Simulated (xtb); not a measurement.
BiCl2, doublet, geometry from GFN2-xTB of the parent state (such geometries of metal compounds can be far from the true shape) (a state made from the parent by changing its charge; the spin is typed, not shown lowest); xtb with GFN2-xTB.

xtb was given this input:
```
$ xtb mol.xyz --gfn 2 --chrg 0 --uhf 1 --json

# file mol.xyz
3

Bi     0.31097613    -0.02872197     0.36220955
Cl     0.55868221     0.40037284    -1.98945602
Cl    -2.07697743    -0.26014204     0.22102113
```

### Question
What does xtb print? Leave out banner, timings and long lists.

### Answer

```
   ID    Z sym.   atoms
    1   83 Bi     1
    2   17 Cl     2, 3

           -------------------------------------------------
          |                Calculation Setup                |
           -------------------------------------------------

           -------------------------------------------------
          |                 G F N 2 - x T B                 |
           -------------------------------------------------

          ...................................................
          :                      SETUP                      :
          :.................................................:
          :  # basis functions                  24          :
          :  # atomic orbitals                  22          :
          :  # shells                            8          :
          :  # electrons                        19          :
          :  max. iterations                   250          :
          :  Hamiltonian                  GFN2-xTB          :
          :  restarted?                      false          :
          :  GBSA solvation                  false          :
          :  PC potential                    false          :
          :  electronic temp.          300.0000000     K    :
          :  accuracy                    1.0000000          :
          :  -> integral cutoff          0.2500000E+02      :
          :  -> integral neglect         0.1000000E-07      :
          :  -> SCF convergence          0.1000000E-05 Eh   :
          :  -> wf. convergence          0.1000000E-03 e    :
          :  Broyden damping             0.4000000          :
          :  net charge                          0          :
          :  unpaired electrons                  1          :
          ...................................................

 iter      E             dE          RMSdq      gap      omega  full diag
   1    -11.5104083 -0.115104E+02  0.124E+01    4.28       0.0  T
   2    -11.5122274 -0.181918E-02  0.662E+00    3.89       1.0  T
   3    -11.5126008 -0.373394E-03  0.706E-01    3.50       1.0  T
   4    -11.5126868 -0.859648E-04  0.418E-01    3.50       1.0  T
   5    -11.5127220 -0.352409E-04  0.176E-01    3.49       1.0  T
   6    -11.5127392 -0.171746E-04  0.150E-01    3.51       1.0  T
   7    -11.5127426 -0.342147E-05  0.548E-02    3.51       1.1  T
   8    -11.5127429 -0.242738E-06  0.232E-02    3.50       2.5  T
   9    -11.5127429 -0.670179E-08  0.102E-02    3.50       5.6  T
[...]
         :: total energy             -11.510269786109 Eh    ::
[...]
        17                          0.0223366               0.6078
        18                          0.0223425               0.6080
        19                          0.0224039               0.6096
        20                          0.0243753               0.6633
        21                          0.0363215               0.9884
        22                          0.0627139               1.7065
      -------------------------------------------------------------
                  HL-Gap            0.1286889 Eh            3.5018 eV
             Fermi-level           -0.3215779 Eh           -8.7506 eV

     #   Z          covCN         q      C6AA      α(0)
     1  83 Bi       1.634     0.586   479.440    43.154
     2  17 Cl       0.817    -0.293   108.418    15.929
     3  17 Cl       0.817    -0.293   108.418    15.929

 Mol. C6AA /au·bohr⁶  :       1804.842566
 Mol. C8AA /au·bohr⁸  :     151898.228695
 Mol. α(0) /au        :         75.011392

Wiberg/Mayer (AO) data.
largest (>0.10) Wiberg bond orders for each atom

 ---------------------------------------------------------------------------
     #   Z sym  total        # sym  WBO       # sym  WBO       # sym  WBO
 ---------------------------------------------------------------------------
     1  83 Bi   1.984 --     2 Cl   0.992     3 Cl   0.992
     2  17 Cl   1.052 --     1 Bi   0.992
     3  17 Cl   1.052 --     1 Bi   0.992
 ---------------------------------------------------------------------------

Topologies differ in total number of bonds
Writing topology from bond orders to xtbtopo.mol

molecular dipole:
                 x           y           z       tot (Debye)
 q only:        1.184      -0.109       1.380
   full:        1.219      -0.113       1.419       4.763
molecular quadrupole (traceless):
                xx          xy          yy          xz          yz          zz
 q only:       -2.559      -1.227       4.039       2.817       1.307      -1.480
  q+dip:       -3.221      -1.620       4.909       4.093       1.645      -1.688
   full:       -2.333      -1.300       3.264       3.878       1.192      -0.931

           -------------------------------------------------
          | TOTAL ENERGY              -11.510269786109 Eh   |
          | GRADIENT NORM               0.039438851966 Eh/α |
          | HOMO-LUMO GAP               3.501803419315 eV   |
           -------------------------------------------------

normal termination of xtb
```
